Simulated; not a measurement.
Consider the formal exchange of groups at the Al–N bond: `C#[C][AlH][NH2]` + `CC` → `C#[C][AlH][CH2]C` + NH₃.

Program: an electronic-structure code. Geometries: PBE0-D4/def2-TZVP. ΔE: electronic, gas phase. CCSD(T)/CBS is the MP2 limit (def2-TZVPP, def2-QZVPP) plus CCSD(T) − MP2 in def2-TZVPP, frozen cores. This one scheme is used for every species. DFT in def2-TZVPP. B3LYP here is the variant with VWN-RPA as its local correlation; programs differ in this. One conformer a species, not always the lowest.

```csv
level,ΔE (kJ/mol),difference from CCSD(T)/CBS
PBE-D4,106.2,-6.3
r2SCAN-D4,114.7,2.2
PBE0-D4,107.9,-4.6
B3LYP-D4,114.9,2.4
ωB97X-V,112.9,0.4
ωB97M-V,111.8,-0.7
B2PLYP,118.6,6.1
PBE,109.0,-3.5
PBE0,110.5,-2.0
B3LYP,119.2,6.7
HF/def2-TZVPP,125.7,13.2
SCS-MP2/def2-TZVPP,117.2,4.7
CCSD/def2-TZVPP,115.5,3.0
MP2/def2-QZVPP,114.3,1.8
SCS-MP2/def2-QZVPP,116.9,4.4
MP2/CBS(def2),113.7,1.2
CCSD(T)/CBS,112.5,0
```

Largest T1 diagnostic among the species: 0.013.

The D4 term adds −4.3 kJ/mol with B3LYP and −2.7 kJ/mol with PBE0; it sums over pairs of atoms, weighted by their polarisabilities, and B3LYP, whose exchange is more repulsive, gets the larger term. In def2-TZVPP, CCSD(T) changes the Hartree–Fock value by −12.1 kJ/mol (the triples alone add −1.9 kJ/mol) and MP2 changes it by −10.9 kJ/mol.

CCSD(T)/CBS has its own doubt, a few kJ/mol and more with outer-core shells, so smaller differences from it don't rank the levels.

Wall-clock times of runs on species here (4 to 12 atoms): PBE0-D4/def2-TZVPP single point (4 runs), 0.46 to 3 s each on 2 to 4 threads; CCSD(T)/def2-QZVPP single point (2 runs), 10 s to 4.8 min each on 2 threads. They ran on AMD EPYC 7R13 or Arm Neoverse V1 (where recorded). Some hosts were shared, so the times are rough. The program was a development build.
